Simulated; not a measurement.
An input meant for BMe2(CH2SiH3) (C₃H₁₁BSi) (charge 0, singlet; atoms displaced at random, 0.15 Å in each coordinate).

```yaml
crystal:
  periodic: [false, false, false]
  atoms:
    - {symbol: B, position_ang: [0.368256, 0.080434, -0.378153]}
    - {symbol: C, position_ang: [1.885603, 0.284304, -0.244822]}
    - {symbol: H, position_ang: [2.193221, 1.280761, 0.291602]}
    - {symbol: H, position_ang: [2.096248, 0.292601, -1.390157]}
    - {symbol: H, position_ang: [2.110705, -0.463487, 0.419385]}
    - {symbol: C, position_ang: [-0.484925, 1.657129, -0.515546]}
    - {symbol: H, position_ang: [-1.467704, 1.468423, -0.957294]}
    - {symbol: H, position_ang: [0.136131, 2.394842, -1.483333]}
    - {symbol: H, position_ang: [-0.395671, 2.368409, 0.492991]}
    - {symbol: C, position_ang: [-0.595515, -0.956182, -0.394196]}
    - {symbol: Si, position_ang: [-1.311292, -1.617892, 1.155245]}
    - {symbol: H, position_ang: [-1.418244, -0.771839, -1.222243]}
    - {symbol: H, position_ang: [0.325191, -2.056818, -1.031967]}
    - {symbol: H, position_ang: [-0.049138, -1.500341, 2.241086]}
    - {symbol: H, position_ang: [-1.849235, -0.284726, 1.934079]}
    - {symbol: H, position_ang: [-1.812993, -2.886488, 1.350422]}
basis:
  gaussian: {orbitals: STO-3G, final_grid: {core_spheres: 8, valence_spheres: 7, degree: 23}}
total_charge: 4
hamiltonian: {xc: {name: revPBE}, dispersion: d3bjatm, pseudopotentials: {relativity: scalar}}
scf: {omitted_lower_state_checks: [starts]}
output: {forces: true}
```

```sh
$ dft run in.yaml --threads 2 --pin off --events-out ev --progress --plain --max-ram 32768MiB --backend cpu
```

Output, abridged:

```
Functional definition: revPBE
525 factors; integrals over basis functions are off by at most 9.6e-5 eV
mean field evaluation 1: about -11586.5657 eV, gradient 9.0e1 eV
mean field evaluation 2: about -11124.0972 eV, gradient 1.7e2 eV
mean field evaluation 4: about -11627.1400 eV, gradient 4.5e1 eV
mean field evaluation 8: about -11643.4476 eV, gradient 1.7e1 eV
mean field evaluation 16: about -11645.9738 eV, gradient 1.7e0 eV
mean field -11646.10339726 eV, -427.9864058368 hartree, gradient 1.3e-5 eV, S^2 0.000000; 0 other end points of the search recorded, 0 dependent functions left out
reference -11646.10343629 eV, -427.9864072713 hartree; 22, 22 occupied and 18, 18 virtual orbitals, 525 factors
Total energy: -11647.02531081 eV, -428.0202855351 hartree
Relativity: scalar
Atom 0 at     0.368256     0.080434    -0.378153 Å, force     2.568842     0.329562    -0.192331 eV/Å
Atom 1 at     1.885603     0.284304    -0.244822 Å, force    -1.484834     6.673754    -3.690615 eV/Å
Atom 2 at     2.193221     1.280761     0.291602 Å, force     1.387322    -0.414290    -0.805377 eV/Å
Atom 3 at     2.096248     0.292601    -1.390157 Å, force     1.014580     0.368502     0.112022 eV/Å
Atom 4 at     2.110705    -0.463487     0.419385 Å, force     1.597442    -4.185483     4.192768 eV/Å
Atom 5 at    -0.484925     1.657129    -0.515546 Å, force     2.924654     5.917485     0.493031 eV/Å
Atom 6 at    -1.467704     1.468423    -0.957294 Å, force    -2.034806    -0.932329    -0.857654 eV/Å
Atom 7 at     0.136131     2.394842    -1.483333 Å, force    -0.765304    -1.625651     1.614030 eV/Å
Atom 8 at    -0.395671     2.368409     0.492991 Å, force    -0.054837    -1.737093    -1.392827 eV/Å
Atom 9 at    -0.595515    -0.956182    -0.394196 Å, force    -2.639686    -2.993014    -2.835673 eV/Å
Atom 10 at    -1.311292    -1.617892     1.155245 Å, force    -0.157137     1.472022     0.534939 eV/Å
Atom 11 at    -1.418244    -0.771839    -1.222243 Å, force     0.533599    -1.299887    -0.057190 eV/Å
Atom 12 at     0.325191    -2.056818    -1.031967 Å, force    -1.872578     1.607203     0.498208 eV/Å
Atom 13 at    -0.049138    -1.500341     2.241086 Å, force    -0.279250     0.323323     1.416032 eV/Å
Atom 14 at    -1.849235    -0.284726     1.934079 Å, force     0.563919     0.196640     0.811471 eV/Å
Atom 15 at    -1.812993    -2.886488     1.350422 Å, force    -1.301927    -3.700745     0.159165 eV/Å
Dipole moment:     0.117769     0.192868     0.054557 e Å
Checks for a lower state left out: starts
```

In this input the charge is far from what the species holds (4 typed, 0 meant). The run converged. The result belongs to that input, not to the species as meant.

Run time: the run behind this (16 atoms in its input) took 1.1 s of wall time on 2 threads of AMD EPYC 7R13. The host was shared, and the program was a development build.
